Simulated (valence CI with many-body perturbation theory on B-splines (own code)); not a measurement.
Values are calculated unless marked as measured or tabulated.
Level structure of Ts⁸⁵⁺

Method: valence CI with perturbative core correlation (CI+MBPT): four valence electrons over a frozen Dirac-Fock core [Ar] 3d10, a basis of 11 s, 11 p, 10 d, 8 f, 5 g, 2 h functions for each j, with the one-electron correlation potential Σ1, the two-electron term Σ2, the three-electron term Σ3, Breit, model QED; selected CI, second order for the rest, scaled by the run's own slope (own B-spline code, finite nucleus).

The last digits are not significant, and no measured levels were compared; by estimate large intervals hold to a few tenths of a per cent, small ones and those within an open d or f shell to about a per cent. Among the levels kept, up to 350 cm⁻¹ of a level comes from second order outside the variational space, and about a tenth of that is noise between levels of different J, which matters for small intervals. The list stops below the first excitations out of the core. The start configuration was taken from a lighter ion of the sequence.

Levels 46 to 90 of 94, with energies above the lowest level, (4s^2 4p1/2^2) J=0. "Leading %" is the weight of the configuration and term that name the level; weights of strongly mixed levels are sums over their largest components and can fall short, so below about 35 % the name and the second component can differ from the true leading terms, or belong to a minority configuration. In the jj column 3d3/2^4 stands for four electrons in 3d with j = 3/2.

```csv
No.,Configuration,Term,J,E (eV),Leading %,Leading jj,g
46,4s4p²4d,³D,2,3049.8,31,4s 4p1/2 4p3/2 4d3/2 (96 %),1.326
47,4s4p²4d,³D,1,3050.9,33,4s 4p1/2 4p3/2 4d3/2 (100 %),1.359
48,4s4p²4d,³D,3,3051.1,26,4s 4p1/2 4p3/2 4d3/2 (99 %),1.141
49,4s²4p4d,³D°,3,3052.6,68,4s^2 4p3/2 4d5/2 (99 %),1.214
50,4s²4p4d,¹P°,1,3059.8,61,4s^2 4p3/2 4d5/2 (99 %),1.072
51,4s4p²4d,³D,1,3075.3,35,4s 4p1/2 4p3/2 4d3/2 (99 %),1.010
52,4s4p²4d,³F,2,3077.2,30,4s 4p1/2 4p3/2 4d3/2 (92 %),0.998
53,4s4p²4d,³P,0,3080.4,68,4s 4p1/2 4p3/2 4d3/2 (86 %),
54,4s²4d²,³F,2,3162.1,63,4s^2 4d3/2^2 (91 %),0.788
55,4s²4d²,³P,0,3180.3,57,4s^2 4d3/2^2 (91 %),
56,4s4p²4d,⁵D,4,3211.8,46,4s 4p1/2 4p3/2 4d5/2 (100 %),1.372
57,4s4p²4d,³G,5,3231.5,65,4s 4p1/2 4p3/2 4d5/2 (99 %),1.252
58,4s4p²4d,³P,2,3232.2,35,4s 4p1/2 4p3/2 4d5/2 (99 %),1.363
59,4s4p²4d,³F,3,3242.7,39,4s 4p1/2 4p3/2 4d5/2 (99 %),1.298
60,4s4p²4d,³D,3,3250.4,62,4s 4p1/2 4p3/2 4d5/2 (99 %),1.283
61,4s4p²4d,³P,1,3253.1,32,4s 4p1/2 4p3/2 4d5/2 (99 %),1.159
62,4s4p²4d,³F,4,3255.2,38,4s 4p1/2 4p3/2 4d5/2 (97 %),1.149
63,4s4p²4d,¹D,2,3257.5,33,4s 4p1/2 4p3/2 4d5/2 (98 %),1.089
64,4s4p²4d,³D,3,3262.4,42,4s 4p1/2 4p3/2 4d5/2 (98 %),1.233
65,4p³4d,³D°,2,3263.2,30,4p1/2^2 4p3/2 4d3/2 (93 %),1.029
66,4s4p²4d,³F,4,3266.6,62,4s 4p1/2 4p3/2 4d5/2 (96 %),1.182
67,4s4p²4d,³D,1,3268.5,36,4s 4p1/2 4p3/2 4d5/2 (97 %),0.959
68,4p³4d,³P°,0,3270.0,62,4p1/2^2 4p3/2 4d3/2 (94 %),
69,4p³4d,³D°,1,3275.1,35,4p1/2^2 4p3/2 4d3/2 (97 %),1.063
70,4p³4d,³F°,3,3276.2,27,4p1/2^2 4p3/2 4d3/2 (97 %),1.058
71,4s4p²4d,³S,1,3280.5,29,4s 4p1/2 4p3/2 4d5/2 (98 %),1.289
72,4s4p²4d,³P,0,3280.7,54,4s 4p1/2 4p3/2 4d5/2 (97 %),
73,4s4p²4d,³D,2,3282.9,39,4s 4p1/2 4p3/2 4d5/2 (96 %),1.159
74,4s4p²4d,¹F,3,3284.6,46,4s 4p1/2 4p3/2 4d5/2 (96 %),1.064
75,4s4p²4d,³P,2,3287.4,44,4s 4p1/2 4p3/2 4d5/2 (97 %),1.182
76,4s4p4d²,⁵G°,2,3326.2,51,4s 4p1/2 4d3/2^2 (96 %),0.543
77,4s4p4d²,³G°,3,3345.1,26,4s 4p1/2 4d3/2^2 (98 %),0.969
78,4s²4d²,³F,3,3357.2,43,4s^2 4p3/2 4f5/2 (55 %),1.021
79,4s²4d²,¹G,4,3359.4,36,4s^2 4p3/2 4f5/2 (50 %),1.030
80,4s4p4d²,³P°,0,3363.2,52,4s 4p1/2 4d3/2^2 (94 %),
81,4s²4p4f,³F,2,3367.7,30,4s^2 4p3/2 4f5/2 (57 %),0.987
82,4s4p4d²,³D°,1,3374.5,30,4s 4p1/2 4d3/2^2 (99 %),0.904
83,4s4p4d²,³D°,1,3376.6,31,4s 4p1/2 4d3/2^2 (97 %),0.940
84,4s²4d²,³F,3,3377.5,51,4s^2 4d3/2 4d5/2 (51 %),1.025
85,4s²4p4f,³D,1,3377.8,65,4s^2 4p3/2 4f5/2 (65 %),0.826
86,4s²4d²,³P,1,3379.9,63,4s^2 4d3/2 4d5/2 (63 %),1.144
87,4s²4d²,³P,2,3381.0,28,4s^2 4d3/2 4d5/2 (55 %),1.055
88,4s4p4d²,³D°,2,3381.9,28,4s 4p1/2 4d3/2^2 (96 %),1.117
89,4s²4d²,¹G,4,3395.6,37,4s^2 4d3/2 4d5/2 (48 %),1.053
90,4s²4p5s,³P°,0,3436.6,100,4s^2 4p1/2 5s (100 %),
```

Where two levels of one J and parity lie close, their mixing, g and order are uncertain.

The calculation behind this took 70 s on one thread of AMD EPYC 9R45 (Zen 5). The host was shared with other jobs, which can slow a run.
